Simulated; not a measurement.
Reactions of `F[SiH2][SiH2]S`.

Isolated molecules relaxed with PBE0-D4/def2-TZVP; ΔE leaves out vibrations. CCSD(T)/CBS is the MP2 limit (def2-TZVPP, def2-QZVPP) plus CCSD(T) − MP2 in def2-TZVPP, frozen cores. This one scheme is used for every species. DFT in def2-TZVPP. def2 core potentials past Kr. For Ge, Sb, Se outer-core shells are correlated without core-valence functions, which leaves a few kJ/mol of doubt a bond. Scalar relativity is left out up to krypton. One conformer a species, not always the lowest.

```
                                                                 reaction  r2SCAN-D4 (kJ/mol)  PBE-D4 (kJ/mol)  MP2/CBS(def2) (kJ/mol)  B2PLYP (kJ/mol)
                          `F[SiH2][SiH2]S` + H–F → `F[SiH2][SiH2]F` + H₂S                 -60              -48                     -54              -70
          `F[SiH2][SiH2]S` + `CN[SiH3]` → `CN([SiH3])[SiH2]F` + `[SiH3]S`                 -82              -68                     -98              -89
     `F[SiH2][SiH2]S` + `[AlH2][GeH3]` → `F[SiH2][AlH][GeH3]` + `[SiH3]S`                  -1               -3                      -1               -4
            `F[SiH2][SiH2]S` + `CC(=S)CF` → `FCC(=S)[SiH2]S` + `C[SiH2]F`                 -35              -29                     -49              -36
            `F[SiH2][SiH2]S` + dimethylamine → `CN(C)[SiH2]S` + `F[SiH3]`                 -62              -50                     -81              -70
`F[SiH2][SiH2]S` + `[CH3][SbH][CH3]` → `C[SiH](F)[SiH2]S` + `[CH3][SbH2]`                 -33              -32                     -22              -28
                                      `F[SiH2][SiH2]S` → `F[SiH2]S[SiH3]`                 -77              -67                     -90              -79
              `F[SiH2][SiH2]S` + `OC[SeH]` → `F[SiH2]OC[SeH]` + `[SiH3]S`                -112              -93                    -127             -121
        `F[SiH2][SiH2]S` + `O[SiH2]OCF` → `FC[SiH2]F` + `O[SiH2]O[SiH2]S`                -153             -135                    -173             -160
              `F[SiH2][SiH2]S` + `C=CCC=O` → `C=C[SiH2][SiH2]F` + `O=CCS`                  77               74                      79               77
```

(1) Give the CCSD(T)/CBS values in the same order. (An estimate is asked.)

Largest T1 diagnostic: 0.015, for `CC(=S)CF`.

## Answers

(1) Computed: -59, -90, -3, -40, -70, -25, -80, -120, -162, 78 kJ/mol.

Wall-clock times of runs on species here (2 to 14 atoms): PBE-D4/def2-TZVPP single point (27 runs), 0.2 to 4.9 s each on 2 to 4 threads; PBE0-D4/def2-TZVPP single point (27 runs), 0.15 to 7.5 s each on 2 to 4 threads; CCSD(T)/def2-QZVPP single point (5 runs), 0.75 to 13 s each on 2 threads, plus one NVIDIA H100 GPU for 2 of the runs; MP2/def2-QZVPP single point (22 runs), 5.5 to 36 s each on 2 to 4 threads; CCSD(T)/def2-TZVPP single point (27 runs), 0.25 s to 14 min each on 2 to 4 threads, plus one NVIDIA H100 GPU for 3 of the runs; PBE0-D4/def2-TZVP vibrational analysis (19 runs), 1.2 s to 8.5 min each on 2 to 4 threads. They ran on various AMD EPYC, Arm Neoverse and Intel Xeon processors (where recorded). Some hosts and some GPUs were shared, and the program was a development build.
